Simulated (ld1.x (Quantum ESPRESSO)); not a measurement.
Po: TM pseudisation with LDA (PZ), scalar-relativistic reference atom.

```json
{
  "Element": "polonium",
  "Generator": "ld1.x (Quantum ESPRESSO) 7.5",
  "Type": "norm-conserving Troullier–Martins (Kleinman–Bylander form)",
  "Functional": "LDA (PZ)",
  "Relativity": "scalar-relativistic",
  "Frozen core": "[Kr] 4d10 4f14 5s2",
  "Valence charge": "22",
  "Reference configuration": "5p6 5d10 6s2 6p2 (charge +2)",
  "Partial waves": "6s (bound): rc 1.55 bohr; 5p (bound): rc 1.50 bohr; 5d (bound): rc 1.75 bohr",
  "Local potential": "all-electron potential smoothed inside 1.20 bohr (lloc = -1)",
  "Core correction": "none"
}
```

Occupied shells without a wave of their own: 6p. They enter only through the test configuration that unscreens the potential.

All-electron outer shells of the reference configuration (LDA (PZ), scalar-relativistic, ld1.x):

```
shell  level (eV)  outermost node (bohr)  outermost maximum (bohr)
   5s     -190.57                   0.43                      0.76
   5p     -124.69                   0.47                      0.83
   5d      -51.63                   0.50                      0.99
   6s      -34.35                   0.95                      1.77
   6p      -21.48                   1.10                      2.16
```

Question: Does the generator finish with these settings?

Answer: Yes, a potential is produced.

Question: Estimate the cutoffs (Ry, on a coarse ladder) from which the occupation-weighted sum of valence levels, in a spherical-Bessel basis at the reference potential, stays within 10 and 1 mRy of its value at 400 Ry.

Answer: 70 Ry and 120 Ry.

Question: Does the potential have ghost states?

Answer: Ghost state, extra bound levels that the all-electron valence spectrum of the same l lacks: s at -261.0 eV. A true bound ghost makes a file unfit for plane-wave use.

Question: Tests: 5p6 5d10 6s2 6p4; 5p6 5d10 6s2 6p3; 5p6 5d10 6s2 6p1; 5p6 5d10 6s2 6p4.3; 5p6 5d10 6s2 6p0; 5p6 5d10 6s1 6p5; 5p6 5d10 6s1 6p4. Which has the largest error in its energy relative to the reference configuration, and how large is it?

Answer: 5p6 5d10 6s2 6p0, with -1792 meV (all-electron minus pseudo) on +60.89 eV.

Time and hardware: the calculation behind this took 2.4 s of wall time on one thread (processor not recorded).
